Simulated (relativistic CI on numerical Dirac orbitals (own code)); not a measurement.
## The 6d ions of charge 3+

Method of calculation: Dirac-Coulomb-Breit CI, KLI orbitals optimised for each configuration, model QED (radiative potential, 1s self-energy scaled to tabulated hydrogen-like ionisation energies), unscaled Slater integrals (own radial code, finite nucleus).

Each species is treated in one configuration, given outside its closed core, with all valence electrons in the open shell. Radial values are for the open shell of highest l, unscaled and averaged over j; ζ includes the Breit term. Labels give the leading LS character, summed over repeated terms.

```
 Ion  Configuration  Its lowest level  LS weight (%)  F² (cm⁻¹)  F⁴ (cm⁻¹)       Next level  E (cm⁻¹)    g_J  g√(J(J+1))
Rf³⁺             6d            2D_3/2            100                                 2D_5/2    7450.1  0.799        1.55
Db³⁺            6d2              3F_2             89      51330      34280             3F_3    7478.5  0.706        1.73
Sg³⁺            6d3            4F_3/2             81      53530      35820           4F_5/2    6225.1  0.493        0.96
Bh³⁺            6d4              5D_0             56      55730      37350             5D_1    6176.9               0.00
Hs³⁺            6d5            6S_5/2             72      57890      38850  J = 5/2 (mixed)     14742  1.857        5.49
Mt³⁺            6d6              5D_4             66      60000      40320    J = 2 (mixed)    6196.7  1.395        6.24
Ds³⁺            6d7            4F_9/2             75      62080      41760  J = 3/2 (mixed)     10928  1.274        6.34
Rg³⁺            6d8              3F_4             93      64110      43170    J = 2 (mixed)    8160.5  1.232        5.51
Cn³⁺            6d9            2D_5/2            100                                 2D_3/2     25124  1.200        3.55
```

NIST ASD lists another ground level for Rf³⁺ (2S1/2), Hs³⁺ (1/2).

With one configuration, terms of near-neutral atoms and ions can be 10 to 25 % off, and close levels can change places.

Run times: 9 timed runs behind this took 0.26 to 0.28 s of wall time each (median 0.27 s), on one thread (processor not recorded).
